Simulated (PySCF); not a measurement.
Several orderings of computed values.

Species are written as SMILES; each is one conformer at its optimised geometry, gas phase, non-relativistic unless stated. Electronic properties by PySCF.

The conformers computed, where there is a choice (atom-mapped SMILES and torsion angles):
- `[CH3:1][C:2](=[O:3])[c:4]1[o:5][c:6]([CH3:7])[p:8][c:9]1[Cl:10]`: C1–C2–C4–O5 -4°
- `[CH3:1][CH2:2][c:3]1[cH:4][p:5][cH:6][c:7]([S:8][CH3:9])[p:10]1`: C1–C2–C3–C4 -95°, C6–C7–S8–C9 180°
- `[CH3:1][C:2]#[C:3][P@+:4]([CH3:5])([NH2:6])[N:7]([CH3:8])[CH3:9]`: C3–P4–N7–C8 175°, H–N6–P4–C3 76°, H–N6–P4–C3 -62°
- `[CH3:1][S:2][Si@H:3]([PH2:4])[S:5][SiH3:6]`: C1–S2–Si3–P4 167°, S2–Si3–S5–Si6 150°, H–P4–Si3–S2 -49°, H–P4–Si3–S2 44°
- `[CH2:1]=[C:2]([CH3:3])[C:4](=[O:5])[O:6][CH:7]([CH3:8])[CH3:9]`: C1–C2–C4–O5 -1°, C2–C4–O6–C7 179°, C4–O6–C7–C8 -109°
- `[CH3:1][CH2:2][CH2:3][C@H:4]([CH:5]=[O:6])[CH:7]([CH3:8])[CH3:9]`: C1–C2–C3–C4 180°, C2–C3–C4–C5 -74°, C3–C4–C5–O6 -12°, C3–C4–C7–C8 -170°
- `[CH3:1][O:2][CH2:3][CH2:4][O:5][C@H:6]1[CH:7]=[CH:8][CH2:9]1`: C1–O2–C3–C4 71°, O2–C3–C4–O5 163°, C3–C4–O5–C6 72°, C4–O5–C6–C7 168°
- `[CH3:1][S:2][c:3]1[cH:4][p:5][c:6]([CH3:7])[p:8][c:9]1[CH3:10]`: C1–S2–C3–C4 0°
- `[CH3:1][C:2]#[N+:3][CH2:4][C:5]([F:6])([F:7])[F:8]`: N3–C4–C5–F6 180°

The conformers of `C=CCC1SCCCS1` and `[SiH3]N1C[SiH2]N([SiH2]Cl)[SiH2]1` aren't listed.

(1) Rank by HOMO energy, lowest first (PBE0/pcSseg-1 at GFN2-xTB geometries).
A. `C=C(C)C(=O)OC(C)C`
B. `C=CCC1SCCCS1`
C. `[O+]#[Si-]`
D. `CC#C[P@+](C)(N)N(C)C`
E. `CC(=O)C1=C(Cl)P=C(C)O1`
F. `CS[Si@H](P)S[SiH3]`
G. `CCc1cpcc(SC)p1`

(2) Rank by dipole moment, lowest first (PBE0/pcSseg-1 at GFN2-xTB geometries).
A. `CSc1cpc(C)pc1C`
B. `CCC[C@H](C=O)C(C)C`
C. `COCCO[C@H]1C=CC1`
D. `[Si-]#[O+]`
E. `CCc1cpcc(SC)p1`
F. `CS[Si@H](P)S[SiH3]`
G. `CC(=O)c1oc(C)pc1Cl`

(3) Rank by smallest rotational constant, lowest first (GFN2-xTB).
A. `FC(C[N+]#CC)(F)F`
B. `CC#C[P@+](C)(N)N(C)C`
C. `C=C(C)C(=O)OC(C)C`
D. `[Si-]#[O+]`
E. `CC(=O)c1oc(C)pc1Cl`
F. `CCC1=PC(SC)=CP=C1`
G. `CCC[C@H](C=O)C(C)C`
H. `COCCO[C@H]1C=CC1`

(4) Rank by HOMO–LUMO gap, highest first (PBE0/pcSseg-1 at GFN2-xTB geometries).
A. `CS[Si@H](P)S[SiH3]`
B. `C=C(C)C(=O)OC(C)C`
C. `COCCO[C@H]1C=CC1`
D. `c1(pc(pcc1SC)C)C`
E. `c1(C(C)=O)oc(pc1Cl)C`
F. `c1pcc(CC)pc1SC`
G. `[SiH3]N1C[SiH2]N([SiH2]Cl)[SiH2]1`
H. `CC#[N+]CC(F)(F)F`

## Answers

(1) D (-11.36 eV), C (-8.78 eV), A (-7.70 eV), E (-7.19 eV), F (-6.99 eV), G (-6.38 eV), B (-6.20 eV).

(2) F (0.60 D), A (1.68 D), E (1.95 D), C (2.12 D), B (2.68 D), D (2.86 D), G (4.73 D).

(3) F (0.435 GHz), E (0.540 GHz), H (0.669 GHz), B (0.738 GHz), G (0.807 GHz), C (0.859 GHz), A (1.052 GHz), D (21.820 GHz).

(4) H (8.71 eV), C (7.12 eV), G (6.90 eV), B (6.65 eV), A (6.47 eV), E (5.29 eV), D (4.52 eV), F (4.08 eV).

Run times: 12 timed runs behind this (PBE0/pcSseg-1 NMR shielding; inputs of 2 to 25 atoms) needed 1.5 s to 3.4 min of wall time each (median 41 s), on one thread of various Arm Neoverse and Intel Xeon processors (where recorded). Some hosts were shared, so the times are rough.
